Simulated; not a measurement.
All-electron atom: Tb in [Xe] 4f10 6p1 (not the ground configuration). All-electron calculation, scalar-relativistic Kohn-Sham, r2SCAN, spin-polarised, spherical densities, finite nucleus; open shells are filled with parallel spins first (spin-orbit coupling, left out, can overturn this in heavy ions); meta-GGA in the generalised Kohn-Sham scheme; Fermi nuclear charge, rms radius 5.06 fm. Program: a radial shooting solver on a logarithmic mesh with Libxc functionals.

X-ray form factor f0, the Fourier transform of the density (f0(0) = 65):

sin(theta)/lambda (1/angstrom)  f0 (electrons)
0.05                                    63.301
0.1                                     60.661
0.15                                    57.576
0.2                                     54.133
0.25                                    50.577
0.3                                     47.160
0.4                                     41.167
0.5                                     36.289
0.6                                     32.229
0.8                                     25.822
1                                       21.310
1.25                                    17.732
1.5                                     15.426
2                                       11.844

Run time: the calculation behind this needed 2.4 s (wall time) on one thread (processor not recorded).
